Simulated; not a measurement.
Consider the substitution at a C–Ga bond: `C[CH](C)[GaH][CH](C)C` + `[OH][Sn][F]` → `CC(C)[O][Sn][F]` + `C[CH](C)[GaH2]`.

Program: an electronic-structure code. Geometries: PBE0-D4/def2-TZVP. ΔE: electronic, gas phase. CBS: MP2 limit from def2 TZ/QZ plus the TZ coupled-cluster correction, frozen cores. Functionals use def2-TZVPP. B3LYP here is the variant with VWN-RPA as its local correlation; programs differ in this. Elements past krypton have def2 core potentials. For Ga, Sn outer-core shells are correlated without core-valence functions, which leaves a few kJ/mol of doubt a bond. Scalar relativity is left out up to krypton. Each species was taken in one conformer, which may not be the lowest.

| level | ΔE (kJ/mol) |
| --- | --- |
| B3LYP-D4 | 23.3 |
| r2SCAN | 26.5 |
| CCSD/def2-TZVPP | 31.2 |
| HF/CBS(def2) | 13.0 |

(1) What does CCSD(T)/CBS give? (Estimate.)

Largest T1 diagnostic among the species: 0.018.

## Answers

(1) The calculation gave: +37.1 kJ/mol. The listed levels differ from it by -13.8, -10.6, -5.9, -24.1 kJ/mol.

In def2-TZVPP, CCSD(T) changes the Hartree–Fock value by +19.1 kJ/mol (the triples alone add +0.6 kJ/mol) and MP2 changes it by +27.2 kJ/mol.

CCSD(T)/CBS has its own doubt, a few kJ/mol and more with outer-core shells, so smaller differences from it don't rank the levels.

Wall times of runs on species here (4 to 22 atoms): PBE0-D4/def2-TZVPP single point (4 runs), 0.7 to 9.5 s each on 2 to 5 threads, plus one NVIDIA H100 GPU for 2 of the runs; PBE0-D4/def2-TZVP vibrational analysis (2 runs), 15 s to 2.5 min each on 4 threads. They ran on AMD EPYC 7R13 or Arm Neoverse V2. The hosts and some GPUs were shared, and the program was a development build.
